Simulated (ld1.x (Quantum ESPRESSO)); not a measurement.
**thorium: one change to a TM potential, before and after**

thorium, norm-conserving Troullier–Martins (Kleinman–Bylander form), made with ld1.x (Quantum ESPRESSO) 7.5 (PBE, fully relativistic). Core [Rn], reference 5f0 6d2 7s2 7p0. Waves: 7s (bound): rc 2.90 bohr; 7p (bound, empty): rc 3.70 bohr; 6d (bound): rc 4.10 bohr; 5f (bound, empty): rc 1.50 bohr. Local part: all-electron potential smoothed inside 1.20 bohr (lloc = -1). Core correction: a·sin(br)/r model core inside 1.20 bohr.

Open shells are filled in proportion to 2j + 1 (rel_dist='average').

All-electron outer shells of the reference configuration (PBE, scalar-relativistic, ld1.x):

```tsv
shell	level (eV)	outermost node (bohr)	outermost maximum (bohr)
6s	-45.89	0.81	1.42
6p	-23.33	0.93	1.67
7s	-4.41	1.82	3.53
5f	-3.80	0.46	1.15
6d	-3.08	1.13	2.43
7p	-1.25	2.27	4.89
```

Change: functional BP86.

Cutoffs: the cutoffs (Ry, on a coarse ladder) from which the occupation-weighted sum of valence levels, in a spherical-Bessel basis at the reference potential, stays within 10 and 1 mRy of its value at 400 Ry; they do not see the model core or the augmentation charge, which bear on the density cutoff. Errors are all-electron minus pseudo energies relative to the spin-unpolarised reference configuration.

**Question.** Predict the effect on cutoff, ghosts and configuration errors.

**Answer.** The potential gets neither clearly harder nor softer (8 Ry and 18 Ry → 8 Ry and 18 Ry); both files keep a bound ghost (d, p, s); of the 6 tests that both files solve, the error grows in 0 and shrinks in 2 by more than 15 % and 0.3 meV (median size 25.2 → 22.8 meV); the range in which the f5/2 phases agree widens (upper end 2.8 → at the end of the scan).

```csv
quantity,base,changed
"cutoff, loose",8 Ry,8 Ry
"cutoff, tight",18 Ry,18 Ry
bound ghosts,"s, p1/2, p3/2, d5/2, d3/2","s, p1/2, p3/2, d5/2, d3/2"
"tests counted (converged, no solver errors)",6 of 7,6 of 7
"error for 5f0 6d2 7s1 7p0, meV [ΔE 6.89 → 7.05 eV]",-5.4,-4.2
"error for 5f0 6d2 7s0 7p0, meV [ΔE 19.07 → 19.41 eV]",-56,-50
"error for 5f0 6d3 7s1 7p0, meV [ΔE 1.42 → 1.45 eV]",-21,-19
"error for 5f0 6d1 7s2 7p0, meV [ΔE 6.19 → 6.31 eV]",-24,-23
"error for 5f1 6d1 7s2 7p0, meV [ΔE 0.35 → 0.36 eV]",-395,-400
"error for 5f0 6d2 7s0 7p2, meV [ΔE 6.54 → 6.62 eV]",-26,-22
s: phases at 4.46 bohr within 0.05 rad from the reference energy up to (Ry; the scan ends near 5),0.5,0.5
p1/2: phases at 4.46 bohr within 0.05 rad from the reference energy up to (Ry; the scan ends near 5),1.2,1.2
p3/2: phases at 4.46 bohr within 0.05 rad from the reference energy up to (Ry; the scan ends near 5),0.8,0.8
d3/2: phases at 4.46 bohr within 0.05 rad from the reference energy up to (Ry; the scan ends near 5),3.8,3.8
d5/2: phases at 4.46 bohr within 0.05 rad from the reference energy up to (Ry; the scan ends near 5),3.6,3.6
f5/2: phases at 4.46 bohr within 0.05 rad from the reference energy up to (Ry; the scan ends near 5),2.8,to the end of the scan
f7/2: phases at 4.46 bohr within 0.05 rad from the reference energy up to (Ry; the scan ends near 5),2.8,2.7
```

Base: The cutoffs count occupied waves only; the empty 5f level needs 90 Ry at the loose tolerance. Tests not counted: 5f0 6d1 7s0 7p0 (solver errors, printed error -5.0 eV). Changed file: The cutoffs count occupied waves only; the empty 5f level needs 90 Ry at the loose tolerance. Tests not counted: 5f0 6d1 7s0 7p0 (solver errors, printed error -3.6 eV). A true bound ghost makes a file unfit for plane-wave use even where its test errors are small: the radial tests pick states by their node count and pass the ghost by. Where a test does run into it, the solver fails or the error is huge.

Of two timed runs behind this, the shorter took 3.2 s of wall time and the longer 3.4 s, on one thread (processor not recorded).
